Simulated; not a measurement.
**Nudged elastic band run: ZrSi$_{20}$H$_{10}$Cl$_{4}$**

Input:

```yaml
crystal:
  lattice:
    - [7.67918, 0.0, 0.0]
    - [0.0, 7.67918, 0.0]
    - [0.0, 0.0, 20.254362]
  atoms:
    - { symbol: H, position: [0.409392, 0.0, 0.0493721] }
    - { symbol: H, position: [0.090608, 0.0, 0.0493721] }
    - { symbol: H, position: [0.909392, 0.0, 0.0493721] }
    - { symbol: H, position: [0.590608, 0.0, 0.0493721] }
    - { symbol: H, position: [0.409392, 0.5, 0.0493721] }
    - { symbol: H, position: [0.090608, 0.5, 0.0493721] }
    - { symbol: H, position: [0.909392, 0.5, 0.0493721] }
    - { symbol: H, position: [0.590608, 0.5, 0.0493721] }
    - { symbol: Si, position: [0.25, 0.0, 0.0921036] }
    - { symbol: Si, position: [0.75, 0.0, 0.0921036] }
    - { symbol: Si, position: [0.25, 0.5, 0.0921036] }
    - { symbol: Si, position: [0.75, 0.5, 0.0921036] }
    - { symbol: Si, position: [0.24589787, 0.2489486, 0.15605411] }
    - { symbol: Si, position: [0.74780073, 0.25062113, 0.15543771] }
    - { symbol: Si, position: [0.250797, 0.74967388, 0.16046062] }
    - { symbol: Si, position: [0.75195103, 0.75069578, 0.16166586] }
    - { symbol: Si, position: [-0.00500604, 0.25339757, 0.2218581] }
    - { symbol: Si, position: [0.49814756, 0.25078133, 0.21959919] }
    - { symbol: Si, position: [0.00393084, 0.75220424, 0.23070677] }
    - { symbol: Si, position: [0.49971377, 0.75138381, 0.22930871] }
    - { symbol: Si, position: [0.03117268, 0.00973391, 0.29512022] }
    - { symbol: Si, position: [0.48855654, 0.00997648, 0.29283073] }
    - { symbol: Si, position: [0.00961367, 0.49272604, 0.29394538] }
    - { symbol: Si, position: [0.49173897, 0.49030733, 0.29070432] }
    - { symbol: Si, position: [0.26064479, 0.08000267, 0.37019109] }
    - { symbol: Si, position: [0.75965691, 0.10023357, 0.329007] }
    - { symbol: Si, position: [0.25361987, 0.3966206, 0.35454842] }
    - { symbol: Si, position: [0.74893927, 0.40949974, 0.34427427] }
    - { symbol: H, position: [0.25835485, 0.48654232, 0.42032271] }
    - { symbol: H, position: [0.72663824, 0.44697162, 0.41744761] }
    - { symbol: Zr, position: [0.85523834, 0.52520254, 0.51359196] }
    - { symbol: Cl, position: [0.9340394, 0.76007807, 0.44465106] }
    - { symbol: Cl, position: [0.55761684, 0.52273942, 0.53755178] }
    - { symbol: Cl, position: [0.96732853, 0.24477002, 0.49289696] }
    - { symbol: Cl, position: [0.9877488, 0.5984117, 0.61341106] }
basis:
  ecutwfc: 420.0
kpoints:
  mp_grid: { grid: [2, 2, 1] }
hamiltonian:
  xc: pbe
  dispersion: d3bj
  pseudopotentials: { kind: paw, paw: { folder: soft_1 } }
scf:
  occupations: { method: gaussian, width: 0.02 }
  lower_state_search: "off"
neb:
  images: 5
  f_tol: 0.05
  initial_path: idpp
  max_iterations: 26
  constraints: [{ sites: [0, 1, 2, 3, 4, 5, 6, 7, 8, 9, 10, 11] }]
  final_atoms:
    - { symbol: H, position: [0.40939201, 0.0, 0.04937208] }
    - { symbol: H, position: [0.09060797, 0.0, 0.04937208] }
    - { symbol: H, position: [0.90939198, 0.0, 0.04937208] }
    - { symbol: H, position: [0.59060795, 0.0, 0.04937208] }
    - { symbol: H, position: [0.40939201, 0.49999998, 0.04937208] }
    - { symbol: H, position: [0.09060797, 0.49999998, 0.04937208] }
    - { symbol: H, position: [0.90939198, 0.49999998, 0.04937208] }
    - { symbol: H, position: [0.59060795, 0.49999998, 0.04937208] }
    - { symbol: Si, position: [0.24999999, 0.0, 0.09210362] }
    - { symbol: Si, position: [0.74999997, 0.0, 0.09210362] }
    - { symbol: Si, position: [0.24999999, 0.49999998, 0.09210362] }
    - { symbol: Si, position: [0.74999997, 0.49999998, 0.09210362] }
    - { symbol: Si, position: [0.24939668, 0.25012179, 0.15565448] }
    - { symbol: Si, position: [0.75369744, 0.24975031, 0.15567594] }
    - { symbol: Si, position: [0.2481247, 0.7497263, 0.16154863] }
    - { symbol: Si, position: [0.75036935, 0.75002421, 0.1609927] }
    - { symbol: Si, position: [0.00193742, 0.24551082, 0.22198222] }
    - { symbol: Si, position: [0.50139483, 0.25599555, 0.21812327] }
    - { symbol: Si, position: [-0.0020441, 0.74932614, 0.23156412] }
    - { symbol: Si, position: [0.50006474, 0.74935896, 0.22922533] }
    - { symbol: Si, position: [-0.0083481, 0.00793197, 0.29685472] }
    - { symbol: Si, position: [0.50504091, 0.0150166, 0.28730211] }
    - { symbol: Si, position: [-0.00505072, 0.48577952, 0.29262906] }
    - { symbol: Si, position: [0.50146142, 0.48977071, 0.29275745] }
    - { symbol: Si, position: [0.2566017, 0.10261899, 0.34527528] }
    - { symbol: Si, position: [0.73928453, 0.08388421, 0.35783501] }
    - { symbol: Si, position: [0.24790045, 0.41425343, 0.35046309] }
    - { symbol: Si, position: [0.74752801, 0.39959607, 0.35338944] }
    - { symbol: H, position: [0.24765585, 0.46754959, 0.42155417] }
    - { symbol: H, position: [0.75115744, 0.47108126, 0.42204974] }
    - { symbol: Zr, position: [0.66317875, 0.93036758, 0.47868823] }
    - { symbol: Cl, position: [0.32377293, 1.04177648, 0.4479689] }
    - { symbol: Cl, position: [0.50749489, 0.67026307, 0.49714799] }
    - { symbol: Cl, position: [0.94381822, 0.81254451, 0.47710716] }
    - { symbol: Cl, position: [0.66742538, 1.13917113, 0.56203498] }
  order_check: true
```

Run as:

```bash
$ dft run input.yaml --threads 2 --pin off --max-ram 5120MiB --backend cpu --events-out ev --progress --plain --runs-dir out
```

Output, in part (warnings, iteration lines):

```
NEB end point (image 0): max|allowed force component| = 1.245e-2 eV/Å (the criterion of neb.relax_end_points is 1.000e-2)
NEB end point (image 6): max|allowed force component| = 2.752e-2 eV/Å (the criterion of neb.relax_end_points is 1.000e-2)
WARN: dispersion: an atom stands within reach of a switch of its C6 between two reference coordination numbers of its element: through that C6 alone, e_disp changes by 0.025 eV or more while the distances to its neighbours run over a stretch of 0.05 Å that contains this geometry (sites counted from …
NEB iter   1: max|band force component| = 2.820e0 eV/Å  barrier→ = 1.4530 eV  barrier← = 2.6748 eV  Δτ_max = 0.2000 Å  (93 SCF iters)
NEB iter   2: max|band force component| = 5.763e-1 eV/Å  barrier→ = 0.7836 eV  barrier← = 2.0055 eV  Δτ_max = 0.2000 Å  (56 SCF iters)
NEB iter   3: max|band force component| = 6.866e-1 eV/Å  barrier→ = 0.4620 eV  barrier← = 1.6839 eV  Δτ_max = 0.1038 Å  (46 SCF iters)
NEB iter   4: max|band force component| = 5.758e-1 eV/Å  barrier→ = 0.3404 eV  barrier← = 1.5622 eV  Δτ_max = 0.1013 Å  (42 SCF iters)
NEB iter   5: max|band force component| = 4.753e-1 eV/Å  barrier→ = 0.2745 eV  barrier← = 1.4963 eV  CI = image 3  Δτ_max = 0.2000 Å  (41 SCF iters)
NEB iter   6: max|band force component| = 4.711e-1 eV/Å  barrier→ = 0.2743 eV  barrier← = 1.4962 eV  CI = image 3  Δτ_max = 0.2000 Å  (40 SCF iters)
NEB iter   7: max|band force component| = 4.150e-1 eV/Å  barrier→ = 0.2492 eV  barrier← = 1.4710 eV  CI = image 3  Δτ_max = 0.1991 Å  (40 SCF iters)
NEB iter   8: max|band force component| = 2.808e-1 eV/Å  barrier→ = 0.1950 eV  barrier← = 1.4168 eV  CI = image 3  Δτ_max = 0.1980 Å  (40 SCF iters)
[... lines left out ...]
Error: NEB band did not converge after 26 iterations: max|band force component| = 1.16e0 eV/Å (threshold 5.0e-2); raise `neb.max_iterations` in a new run, which can start from the last band evaluated (`neb.initial_path`, with `crystal.atoms` and `neb.final_atoms` set to its first and last images), …
```

The run ended unconverged. The band didn't meet its force threshold, so its energies are provisional: the largest band force was still 1.16 eV/Å, and over the last iterations the top moved between 0.10 and 0.14 eV. Neighbouring images lie up to 2.7 Å apart, so the band is torn or far too coarse. Limits of this set-up: coarse k mesh, slab without dipole correction.

Final band (atoms are numbered from 1 in the order of the input):

```json
{"image": "0", "path coordinate (Å)": "0.00", "energy (eV)": "0.000", "H30–Zr31 (Å)": "2.26", "Si25–Cl32 (Å)": "3.82", "Si26–Zr31 (Å)": "5.02"}
{"image": "1", "path coordinate (Å)": "2.69", "energy (eV)": "0.037", "H30–Zr31 (Å)": "2.34", "Si25–Cl32 (Å)": "4.12", "Si26–Zr31 (Å)": "5.42"}
{"image": "2", "path coordinate (Å)": "5.39", "energy (eV)": "0.113", "H30–Zr31 (Å)": "2.89", "Si25–Cl32 (Å)": "3.84", "Si26–Zr31 (Å)": "5.29"}
{"image": "3", "path coordinate (Å)": "7.62", "energy (eV)": "0.123", "H30–Zr31 (Å)": "3.61", "Si25–Cl32 (Å)": "3.60", "Si26–Zr31 (Å)": "4.90"}
{"image": "4", "path coordinate (Å)": "9.49", "energy (eV)": "0.072", "H30–Zr31 (Å)": "3.51", "Si25–Cl32 (Å)": "3.70", "Si26–Zr31 (Å)": "3.59"}
{"image": "5", "path coordinate (Å)": "11.35", "energy (eV)": "-0.776", "H30–Zr31 (Å)": "3.56", "Si25–Cl32 (Å)": "2.39", "Si26–Zr31 (Å)": "2.90"}
{"image": "6", "path coordinate (Å)": "13.21", "energy (eV)": "-1.222", "H30–Zr31 (Å)": "3.77", "Si25–Cl32 (Å)": "2.19", "Si26–Zr31 (Å)": "2.78"}
```

Run time: 43 min on 2 threads of Arm Neoverse V1 (shared host), peak memory 3.2 GiB.
